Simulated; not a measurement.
A set of 12 reactions (stannylene extrusion), with CCSD(T)/CBS values in kJ/mol:

```json
{"reaction": "`C[CH2][SnH]([F])[Cl]` → `C[CH2][Sn][Cl]` + H–F", "ΔE": "88.9"}
{"reaction": "`[CH3][Sn]([CH3])([F])[F]` → F₂ + `[CH3][Sn][CH3]`", "ΔE": "773.7"}
{"reaction": "`[CH3][Sn]([CH3])([F])[Cl]` → `CCl` + `[CH3][Sn][F]`", "ΔE": "194.1"}
{"reaction": "`[F][Sn]([F])([Cl])[I]` → `ClI` + `[F][Sn][F]`", "ΔE": "204.2"}
{"reaction": "`[CH3][Sn]([CH3])([F])[Cl]` → `CF` + `[CH3][Sn][Cl]`", "ΔE": "188.8"}
{"reaction": "`[CH3][Sn]([CH3])([F])[F]` → `CF` + `[CH3][Sn][F]`", "ΔE": "190.8"}
{"reaction": "`[BH2][SnH]([Cl])[O]C` → BH₃ + `C[O][Sn][Cl]`", "ΔE": "-48.6"}
{"reaction": "`[F][Sn]([F])([SH])[SH]` → `[F][Sn][F]` + `SS`", "ΔE": "116.2"}
{"reaction": "`[F][Sn]([F])([SH])[SH]` → F₂ + `[SH][Sn][SH]`", "ΔE": "631.2"}
{"reaction": "`C[O][Sn]([NH2])([F])[F]` → F₂ + `C[O][Sn][NH2]`", "ΔE": "631.6"}
{"reaction": "`[OH][Sn]([OH])([OH])[Cl]` → `OO` + `[OH][Sn][Cl]`", "ΔE": "360.1"}
{"reaction": "`C[CH2][SnH]([F])[Cl]` → `C[CH2][Sn][F]` + HCl", "ΔE": "127.0"}
```

Program: an electronic-structure code. Geometries: PBE0-D4/def2-TZVP. ΔE: electronic, gas phase. CBS: MP2 limit from def2 TZ/QZ plus the TZ coupled-cluster correction, frozen cores. This one scheme is used for every species. DFT in def2-TZVPP. B3LYP here is the variant with VWN-RPA as its local correlation; programs differ in this. Elements past krypton have def2 core potentials. For I, Sn outer-core shells are correlated without core-valence functions, which leaves a few kJ/mol of doubt a bond. Each species was taken in one conformer, which may not be the lowest.

**Question.** Give the mean, mean absolute and largest difference (level minus CCSD(T)/CBS, kJ/mol) for: PBE-D4, r2SCAN-D4, ωB97X-V, ωB97M-V, PBE0, B3LYP, HF/def2-TZVPP, SCS-MP2/def2-TZVPP, HF/def2-QZVPP, MP2/def2-QZVPP, SCS-MP2/def2-QZVPP, HF/CBS(def2), MP2/CBS(def2), CCSD/CBS(def2). (An estimate is asked.)

**Answer.** The calculation gave: 
| level | mean | mean absolute | largest |
| --- | --- | --- | --- |
| PBE-D4 | -34.1 | 34.1 | -65.0 |
| r2SCAN-D4 | -7.1 | 9.6 | -22.3 |
| ωB97X-V | -1.8 | 7.1 | 17.4 |
| ωB97M-V | -11.6 | 12.2 | -21.1 |
| PBE0 | -19.0 | 19.0 | -34.6 |
| B3LYP | -43.7 | 43.7 | -59.7 |
| HF/def2-TZVPP | -1.6 | 16.6 | -38.3 |
| SCS-MP2/def2-TZVPP | -10.0 | 10.0 | -14.2 |
| HF/def2-QZVPP | 1.3 | 19.1 | 44.6 |
| MP2/def2-QZVPP | 7.9 | 10.3 | 24.3 |
| SCS-MP2/def2-QZVPP | -3.3 | 6.2 | -12.2 |
| HF/CBS(def2) | 1.7 | 19.4 | 45.9 |
| MP2/CBS(def2) | 10.1 | 12.7 | 32.4 |
| CCSD/CBS(def2) | -0.7 | 4.0 | 7.2 |

The largest T1 diagnostic in the set is 0.017, for `[F][Sn][F]` (customary mark 0.02).

CCSD(T)/CBS is a level of theory with its own doubt, and the functionals carry their triple-zeta basis error, so these figures describe this set and don't rank the functionals.

Wall times of runs on species here (2 to 11 atoms): PBE0-D4/def2-TZVPP single point (27 runs), 0.15 to 9.6 s each on 2 to 4 threads; r2SCAN-D4/def2-TZVPP single point (27 runs), 0.5 to 13 s each on 2 to 4 threads; wB97X-V/def2-TZVPP single point (27 runs), 0.4 to 17 s each on 2 to 4 threads; CCSD(T)/def2-TZVPP single point (27 runs), 0.25 s to 11 min each on 2 to 4 threads, plus one NVIDIA H100 GPU for 5 of the runs; PBE0-D4/def2-TZVP relaxation (27 runs), 0.65 s to 6.3 min each on 2 to 4 threads, plus one NVIDIA H100 GPU for 4 of the runs; PBE0-D4/def2-TZVP vibrational analysis (23 runs), 1.2 s to 2.9 min each on 2 to 4 threads, plus one NVIDIA H100 GPU for 2 of the runs. They ran on various AMD EPYC, Arm Neoverse and Intel Xeon processors (where recorded). Some hosts and some GPUs were shared, so the times are rough. The program was a development build.
